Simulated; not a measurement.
Interaction energy ladder

The pair of K⁺ (SMILES [K+], atom 1) and C3H3N (SMILES C=CC#N, atoms 2–8), both closed shells, in one local arrangement (a lower one may exist), relaxed at PBE0-D4/def2-TZVP:

K1  (-0.049, 0.727, -4.449)
C2  (-0.221, -0.737, 1.437)
C3  (0.219, 0.321, 0.760)
C4  (0.128, 0.394, -0.655)
N5  (0.065, 0.474, -1.802)
H6  (-0.668, -1.590, 0.943)
H7  (-0.140, -0.767, 2.517)
H8  (0.667, 1.178, 1.250)
(Å)

Program: an electronic-structure code. Basis: def2-TZVPPD, with def2-QZVPPD for the basis limit. Cores are frozen in the correlated methods. The outer core shell of Li, Na, Mg and K is correlated. The def2 sets are not built for correlating such inner shells, so the correlated values are less sure here. B3LYP uses VWN-RPA correlation. Extrapolation: Hartree–Fock as exp(−7.88 √X), correlation as X^−2.97. Interaction energies count from these two fragments, frozen as in the pair, with the counterpoise correction; negative means bound.

Problem. What is the interaction energy by CCSD(T) at an estimated basis limit (MP2 extrapolated from triple and quadruple zeta, plus CCSD(T) − MP2 in triple zeta)? (An estimate is asked for; the value comes from the calculation.)

Solution. The calculation gives: -101.1 kJ/mol. Hartree–Fock alone gives -100.6 kJ/mol at the basis limit. It counts from the two fragments frozen as in the pair.

The same quantity by other methods in triple zeta, and each one's difference from that estimate:
| method | E_int (kJ/mol) | difference |
| --- | --- | --- |
| PBE-D4 | -103.3 | -2.3 |
| revPBE-D4 | -99.2 | 1.9 |
| BLYP-D4 | -103.3 | -2.2 |
| r2SCAN-D4 | -101.9 | -0.8 |
| B97M-V | -102.7 | -1.6 |
| PBE0-D4 | -104.1 | -3.1 |
| B3LYP-D4 | -105.1 | -4.1 |
| HSE06-D4 | -104.1 | -3.0 |
| wB97X-V | -102.8 | -1.7 |
| wB97M-V | -102.5 | -1.5 |
| B2PLYP | -100.3 | 0.7 |
| HF | -99.8 | 1.3 |
| MP2 | -97.1 | 4.0 |
| CCSD | -96.8 | 4.2 |
| CCSD(T) | -96.5 | 4.5 |
Differences are method less estimate.

Problem. Which atoms make the shortest contact between the fragments?

Solution. K1 and N5, 2.66 Å apart.

Basis-set superposition shift (counterpoise-corrected less uncorrected): CCSD(T) 4.6; MP2 4.4; HF 0.5; PBE0-D4 1.0; wB97M-V 0.9 kJ/mol.

No T1 diagnostic of these runs exceeds 0.014. The restricted Hartree–Fock reference is unstable towards an unrestricted one at one or more of these structures.

For scale, one of the runs: CCSD(T)/def2-TZVPPD, 235 basis functions, launched by `dft run in.yaml --threads 4 --pin off --events-out ev --progress --plain --max-ram 9574MiB`. The run took 92 s on 4 CPU threads of an Arm Neoverse V1 (shared host), with 4.5 GiB of host memory at its peak.
